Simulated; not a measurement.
Neutral copernicium, 112 electrons, occupied as [Rn] 5f14 6d10 7s2 (a chosen configuration; the ground configuration is not known). Method: Dirac Kohn-Sham, PBE, spin-unpolarised, spherical densities, point nucleus; computed with a radial shooting solver on a logarithmic mesh with Libxc functionals.

Unscreened Slater integrals over Kohn-Sham orbitals (hartree). Large and small components are both included.

\begin{tabular}{lr}
integral & value \\ \hline
F0(6d5/2,6d5/2) & 0.49733 \\
F2(6d5/2,6d5/2) & 0.25854 \\
F4(6d5/2,6d5/2) & 0.17118 \\
F0(6d5/2,7s1/2) & 0.41377 \\
G2(6d5/2,7s1/2) & 0.15612 \\
F0(6d5/2,6d3/2) & 0.51898 \\
F2(6d5/2,6d3/2) & 0.26982 \\
G2(6d5/2,6d3/2) & 0.26809 \\
G4(6d5/2,6d3/2) & 0.17819 \\
F0(6d5/2,6p3/2) & 0.57980 \\
F2(6d5/2,6p3/2) & 0.28099 \\
G1(6d5/2,6p3/2) & 0.32010 \\
G3(6d5/2,6p3/2) & 0.20032 \\
F0(7s1/2,7s1/2) & 0.36970 \\
F0(7s1/2,6d3/2) & 0.42465 \\
G2(7s1/2,6d3/2) & 0.13832 \\
F0(7s1/2,6p3/2) & 0.45109 \\
G1(7s1/2,6p3/2) & 0.065724 \\
F0(6d3/2,6d3/2) & 0.54380 \\
F2(6d3/2,6d3/2) & 0.28552 \\
F0(6d3/2,6p3/2) & 0.61564 \\
F2(6d3/2,6p3/2) & 0.31168 \\
G1(6d3/2,6p3/2) & 0.37470 \\
G3(6d3/2,6p3/2) & 0.23431 \\
F0(6p3/2,6p3/2) & 0.72961 \\
F2(6p3/2,6p3/2) & 0.39921 \\
\end{tabular}

The calculation behind this took 0.21 s of wall time on one thread (processor not recorded).
